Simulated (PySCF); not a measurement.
## Substituent effects on chemical shifts

Parent skeleton `[CH3:1][CH2:2][O:3][SiH:4]([OH:5])[SiH2:6][SiH3:7]`; one hydrogen on atom 7 is replaced by X. Hydrogens on one atom are averaged.

- shieldings: GIAO PBE0/pcSseg-1
- coordinates at the GFN2-xTB level
- code: PySCF 2.14.0 with density-fitted response routines
- fast rotation and ring inversion assumed for equivalent nuclei, relativity neglected, single conformer, no solvent

Referencing at the same level of theory: ¹³C (σ = 186.93 ppm), ²⁹Si (σ = 349.16 ppm), ¹H (σ = 31.72 ppm) against TMS; ¹⁷O (σ = 336.08 ppm) vs H2O.

(1) Order these by the shift of O3, most shielded first.
A. X = NH2
B. X = ethynyl
C. X = CN
D. X = PH2
E. X = F
F. X = OH

(2) Order these by the shift of O5, most shielded first.
A. X = F
B. X = PH2
C. X = ethynyl
D. X = OH
E. X = NH2
F. X = Cl

(3) Order these by the shift of H(C2), most shielded first.
A. X = CH3
B. X = Cl
C. X = PH2

Results:

(1) B (59.3 ppm), F (66.3 ppm), E (69.3 ppm), C (83.7 ppm), A (90.8 ppm), D (95.7 ppm).

(2) C (48.3 ppm), D (52.5 ppm), A (56.2 ppm), B (66.1 ppm), E (68.8 ppm), F (75.3 ppm).

(3) A (3.89 ppm), C (4.12 ppm), B (4.30 ppm).

Experimental scales use liquid or dissolved standards, which lie at an offset from isolated H2O (liquid H2O: subtract about 36 ppm).

Timing: 9 timed runs behind this (PBE0/pcSseg-1 NMR shielding; inputs of 19 to 22 atoms) took 68 s to 1.9 min of wall time each (median 82 s), on one thread of Arm Neoverse N1 or Intel Xeon at 2.7 GHz. The hosts were shared with other jobs, which can slow a run.
